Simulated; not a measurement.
Reactions of C$_{2}$H$_{7}$NSSi (`C=NCS[SiH3]`).

Program: an electronic-structure code. Geometries: PBE0-D4/def2-TZVP. ΔE: electronic, gas phase. CCSD(T)/CBS adds triple-zeta CCSD(T) − MP2 to the extrapolated MP2 energy (def2 sets, frozen cores). This one scheme is used for every species. Functionals use def2-TZVPP. def2 core potentials past Kr. For Ge, Sb outer-core shells are correlated without core-valence functions, which leaves a few kJ/mol of doubt a bond. Scalar relativity is left out up to krypton. One conformer a species, not always the lowest.

| reaction | CCSD(T)/CBS(def2) (eV) |
| --- | --- |
| `C=NCS[SiH3]` + `[CH3][GeH2][F]` → `[CH3][GeH]([F])[SiH3]` + `C=NCS` | 0.48 |
| `C=NCS[SiH3]` + `OB(O[SiH3])O[SiH3]` → `[SiH3]OB(O[SiH3])O[SiH3]` + `C=NCS` | ? |
| `C=NCS[SiH3]` + `[OH][SbH2]` → `C=NC[O][SbH2]` + `[SiH3]S` | 0.18 |
| `C=NCS[SiH3]` + `C#[C][GeH3]` → `[SiH3]C#[C][GeH3]` + `C=NCS` | 0.22 |
| `C=NCS[SiH3]` + H–F → `FCS[SiH3]` + `C=N` | ? |
| `C=NCS[SiH3]` + `[NH2][SbH2]` → `[SiH3][NH][SbH2]` + `C=NCS` | ? |
| `C=NCS[SiH3]` + CH₃OH → `COCS[SiH3]` + `C=N` | 0.14 |
| `C=NCS[SiH3]` + `COB(O)O` → `COB(O)O[SiH3]` + `C=NCS` | -0.18 |
| `C=NCS[SiH3]` + H₂ → `C=NC` + `[SiH3]S` | -0.66 |
| `C=NCS[SiH3]` + `BN[SiH3]` → `BN([SiH3])[SiH3]` + `C=NCS` | 0.19 |

(1) Fill in the missing values. (Estimate.)

Largest T1 diagnostic: 0.014, for `[OH][SbH2]`.

Answers

(1) The program gave: `C=NCS[SiH3]` + `OB(O[SiH3])O[SiH3]` → `[SiH3]OB(O[SiH3])O[SiH3]` + `C=NCS`: -0.46 eV; `C=NCS[SiH3]` + H–F → `FCS[SiH3]` + `C=N`: +0.45 eV; `C=NCS[SiH3]` + `[NH2][SbH2]` → `[SiH3][NH][SbH2]` + `C=NCS`: +0.01 eV.

Wall times of runs on species here (2 to 16 atoms): PBE0-D4/def2-TZVPP single point (24 runs), 0.05 to 4.5 s each on 2 to 4 threads, plus one NVIDIA H100 GPU for 3 of the runs; PBE0-D4/def2-TZVP vibrational analysis (20 runs), 0.15 s to 3.5 min each on 2 to 4 threads, plus one NVIDIA H100 GPU for one of the runs. They ran on various AMD EPYC, Arm Neoverse and Intel Xeon processors (where recorded). Some hosts and some GPUs were shared, and the program was a development build.
